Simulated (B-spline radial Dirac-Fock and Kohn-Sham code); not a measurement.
## Core and valence levels of Rn⁶⁶⁺

System: the Rn⁶⁶⁺ ion in the configuration [Ar] 3d2; nuclear rms radius 5.6915 fm (A = 222).

Method: relaxed Dirac-Fock hole states (ΔSCF) with Breit and QED corrections and a finite nucleus. Computed with a radial B-spline solver. Correlation energy is missing from these numbers. Energies are counted from the vacuum level.

All terms are in eV, carry their sign (relaxation lowers the binding energy) and add up to the binding energy; ⟨r⟩ is the mean radius of the orbital in the initial state.

```tsv
subshell	−ε (Koopmans)	relaxation	Breit	self-energy	vacuum polarisation	binding energy	⟨r⟩ (bohr)
K	104264.7	-42.07	-382.14	-261.49	59.38	103638.4	0.015
L1	23227.3	-10.91	-46.39	-41.67	9.00	?	0.062
L2	22548.2	-14.34	-74.18	-2.63	0.82	22457.9	0.051
L3	19754.0	-11.27	-40.88	-3.89	-0.26	19697.7	0.060
M1	8970.3	-1.48	-10.90	-10.96	2.32	8949.3	0.154
M2	8688.3	-1.88	-17.72	-1.10	0.26	8667.8	0.145
M3	7967.6	-1.43	-9.65	-1.29	-0.07	7955.1	0.159
M4,5	7538.8	-1.95	-5.63	0.26	-0.08	7531.4	0.140
```

Task: Which binding energy belongs in the row of L1?

Result: 23137.3 eV, the sum of the terms in that row (to rounding).

For the deepest level, K (1s), the Breit terms make up -0.369 % of the binding energy, QED -0.195 % and orbital relaxation -0.041 %.

Spin-orbit splittings: 2p 2760.2 eV, 3p 712.7 eV.

Going to the tabulated ground configuration of the next ion removes an electron from M4,5 (3d), computed at 7531.4 eV. NIST lists 7630 ± 40 eV as the ionisation energy of this species (theoretical), +98.57 eV from the computed value. Where a p, d or f shell is open in either ion the computed value averages over both j values and all terms, while the table refers to the lowest levels; that difference holds spin-orbit splitting (largest in heavy or highly charged ions), term energies where several electrons share open shells, and correlation, and it can reach 10 % or more.
